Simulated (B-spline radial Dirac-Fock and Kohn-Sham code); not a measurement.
Db 4d5/2: cross section and angular parameters

System: atomic dubnium, 1s2 2s2 2p6 3s2 3p6 3d10 4s2 4p6 4d10 4f14 5s2 5p6 5d10 5f14 6s2 6p6 6d3 7s2 (predicted ground configuration); threshold 1193.3 eV (orbital energy of the model). The computed values come from a B-spline atomic structure program: Dirac-Hartree-Slater photoionisation with a Latter tail; cross sections with all multipoles, angular parameters from the dipole term and its interference with E2.

For linearly polarised light dσ/dΩ = σ/(4π) [1 + β P₂(cos θ) + (δ + γ cos²θ) sin θ cos φ], with θ from the polarisation vector and φ the angle between the beam and the projection of the electron momentum on the plane normal to the polarisation.

| hν (eV) | σ (kb) | β | γ | δ |
| --- | --- | --- | --- | --- |
| 1486.9 | 283 | 0.174 | 0.040 | 0.216 |
| 1490 | 282 | 0.180 | 0.045 | 0.215 |
| 1620 | 260 | 0.413 | 0.195 | 0.166 |
| 1840 | 223 | 0.689 | 0.261 | 0.094 |
| 2330 | 158 | 1.017 | 0.127 | 0.026 |
| 2984.4 | ? | ? | ? | ? |
| 3080 | 96.9 | 1.231 | -0.043 | 0.010 |
| 5380 | 29.1 | 1.376 | 0.103 | 0.038 |
| 7210 | 14.1 | 1.372 | 0.409 | 0.065 |
| 8047.8 | 10.5 | 1.359 | 0.554 | 0.077 |
| 9251.7 | 7.21 | 1.336 | 0.755 | 0.094 |

Q: Give the values at Ag Lα (2984.4 eV).

A: σ = 103 kb, β = 1.213, γ = -0.031, δ = 0.010.
